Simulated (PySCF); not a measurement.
Point groups of optimised structures. Method: PBE0-D3(BJ)/def2-SVP geometry optimisation, gas phase in PySCF 2.14.0. The symmetry is that of the one conformer found, every atom within 0.08 Å of its image; none is proved a minimum here.

**Question.** `[H][Al]([Cl])[Cl]`: symmetry, top, dipole?

**Answer.** C2v; near-prolate asymmetric top; symmetry number 2; 4 operations, which sort the 4 atoms into 3 sets; dipole 1.11 D, along b, the twofold axis; A, B, C = 17859, 2254, 2001 MHz.

**Question.** `ClC(Cl)Cl`: symmetry, top, dipole?

**Answer.** C3v; oblate symmetric top; symmetry number 3; 6 operations, which sort the 5 atoms into 3 sets; dipole 1.17 D, along the axis; A, B, C = 3280, 3278, 1701 MHz.

**Question.** Point group, rotor type and polarity of `F[Si](F)(F)F`?

**Answer.** Td; spherical top; symmetry number 12; 24 operations, which sort the 5 atoms into 2 sets; dipole forbidden by symmetry (computed 0.00 D).

**Question.** `C#CC#CC#CC#N`: symmetry, top, dipole?

**Answer.** C∞v; linear; symmetry number 1; dipole 5.21 D, along the axis.

**Question.** What symmetry has `[Br:1][c:2]1[cH:3][cH:4][c:5]2[n:6][se:7][n:8][c:9]2[cH:10]1`?

**Answer.** Cs; near-prolate asymmetric top; symmetry number 1; 2 operations, which sort the 13 atoms into 13 sets; dipole 0.78 D, in the ab plane, which is the mirror; A, B, C = 2888, 258.4, 237.2 MHz; heavy atoms equivalent by symmetry: none.

**Question.** `[SiH][SiH3]` [triplet]: symmetry, top, dipole?

**Answer.** Cs; near-prolate asymmetric top; symmetry number 1; 2 operations, which sort the 6 atoms into 5 sets; dipole 0.20 D, in the ab plane, which is the mirror.

**Question.** `[BH2:1][O:2][CH:3]([CH3:4])[CH3:5]` with H–B1–O2–C3 0° and 180°, B1–O2–C3–C4 -119°: symmetry, top, dipole?

**Answer.** Cs; asymmetric top; symmetry number 1; 2 operations, which sort the 14 atoms into 10 sets; dipole 1.94 D, in the ac plane, which is the mirror; A, B, C = 7641, 3915, 2938 MHz.

Cost: 7 timed runs behind this (PBE0-D3(BJ)/def2-SVP geometry optimisation; inputs of 4 to 14 atoms) took 5.3 to 92 s of wall time each (median 7.1 s), on one thread of AMD EPYC 9R14 (where recorded). Some hosts were shared with other jobs, which can slow a run.
